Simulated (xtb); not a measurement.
The aim was a calculation of F3In, triplet, at a GFN2-xTB geometry (such geometries of metal compounds can be far from the true shape) (a higher spin typed on purpose: for a closed-shell molecule this is an excited state), atoms displaced at random by about 0.06 Å a coordinate with GFN2-xTB run with xtb.

The xtb input:
```
$ xtb mol.xyz --gfn 2 --chrg 0 --uhf 2 --hess --json

# file mol.xyz
4

In     0.01156331    -0.02154712     0.01989467
F     -2.00198763    -1.25499675    -0.02403294
F      0.02915377     2.19436611    -0.89523295
F      1.96101987    -0.99076473     0.72290986
```

What the program printed (banner, timings and long lists left out):

```
   ID    Z sym.   atoms
    1   49 In     1
    2    9 F      2-4

           -------------------------------------------------
          |                Calculation Setup                |
           -------------------------------------------------

molecular fragmentation (1/2 indicates fragments):
1112
# atoms in fragment 1/2:     3     1
 fragment masses (1/2) :      152.81       19.00
CMA distance (Bohr)    :   4.890
constraining FC (au)   :  0.0500

           -------------------------------------------------
          |                 G F N 2 - x T B                 |
           -------------------------------------------------

          ...................................................
          :                      SETUP                      :
          :.................................................:
          :  # basis functions                  22          :
          :  # atomic orbitals                  21          :
          :  # shells                            9          :
          :  # electrons                        24          :
          :  max. iterations                   250          :
          :  Hamiltonian                  GFN2-xTB          :
          :  restarted?                      false          :
          :  GBSA solvation                  false          :
          :  PC potential                    false          :
          :  electronic temp.          300.0000000     K    :
          :  accuracy                    1.0000000          :
          :  -> integral cutoff          0.2500000E+02      :
          :  -> integral neglect         0.1000000E-07      :
          :  -> SCF convergence          0.1000000E-05 Eh   :
          :  -> wf. convergence          0.1000000E-03 e    :
          :  Broyden damping             0.4000000          :
          :  net charge                          0          :
          :  unpaired electrons                  2          :
          ...................................................

 iter      E             dE          RMSdq      gap      omega  full diag
   1    -15.2989768 -0.152990E+02  0.206E+01    6.90       0.0  T
   2    -14.9527760  0.346201E+00  0.122E+01    6.98       1.0  T
   3    -14.8895176  0.632584E-01  0.141E+01    6.26       1.0  T
   4    -14.7268555  0.162662E+00  0.139E+01    5.77       1.0  T
   5    -15.0059602 -0.279105E+00  0.888E+00    6.82       1.0  T
   6    -15.2155307 -0.209571E+00  0.664E+00    7.17       1.0  T
[...]
         :: total energy             -15.423012310159 Eh    ::
[...]
       4    146.40    -0.81051 ( 98.66%)    -0.73813 (  1.34%)    -0.80954
       5    153.96    -0.78198 ( 98.90%)    -0.72323 (  1.10%)    -0.78133
       6    213.45    -0.60045 ( 99.70%)    -0.62647 (  0.30%)    -0.60053
   ------------------------------------------------------------------------

   temp. (K)  partition function   enthalpy   heat capacity  entropy
                                   cal/mol     cal/K/mol   cal/K/mol   J/K/mol
 298.15  VIB  0.140E+04             2771.075      9.253     19.978
         ROT  0.213E+06              888.752      2.981     27.363
         INT  0.298E+09             3659.827     12.233     47.341
         TR   0.218E+28             1481.254      4.968     41.313
         TOT                        5141.0813    17.2016    88.6532   370.9250

       T/K    H(0)-H(T)+PV         H(T)/Eh          T*S/Eh         G(T)/Eh
   ------------------------------------------------------------------------
    298.15    0.819283E-02    0.961353E-02    0.421220E-01   -0.325085E-01
   ------------------------------------------------------------------------

         :::::::::::::::::::::::::::::::::::::::::::::::::::::
         ::                  THERMODYNAMIC                  ::
         :::::::::::::::::::::::::::::::::::::::::::::::::::::
         :: total free energy         -15.455520773038 Eh   ::
         ::.................................................::
         :: total energy              -15.423012303691 Eh   ::
         :: zero point energy           0.001420694268 Eh   ::
         :: G(RRHO) w/o ZPVE           -0.033929163614 Eh   ::
         :: G(RRHO) contrib.           -0.032508469346 Eh   ::
         :::::::::::::::::::::::::::::::::::::::::::::::::::::

           -------------------------------------------------
          | TOTAL ENERGY              -15.423012303691 Eh   |
          | TOTAL ENTHALPY            -15.413398774939 Eh   |
          | TOTAL FREE ENERGY         -15.455520773038 Eh   |
          | GRADIENT NORM               0.003788101934 Eh/α |
          | HOMO-LUMO GAP               7.164693029751 eV   |
           -------------------------------------------------
########################################################################
[WARNING] Runtime exception occurred
-1- hessian_numhess: Hessian on incompletely optimized geometry!
########################################################################

normal termination of xtb
```

Problem. Find the mistake and give the fix.

Solution. --hess was run on a geometry that wasn't optimised. The run ends without an error, but with the wrong result: -15.42301 Eh against -15.42323 Eh for the correct input (0.137 kcal/mol). Signs: gap 7.16 eV in place of 7.14 eV; gradient norm 0.004 Eh/bohr in place of 0.000 Eh/bohr. Mend: use --ohess.
```diff
-$ xtb mol.xyz --gfn 2 --chrg 0 --uhf 2 --hess --json
+$ xtb mol.xyz --gfn 2 --chrg 0 --uhf 2 --ohess --json
```
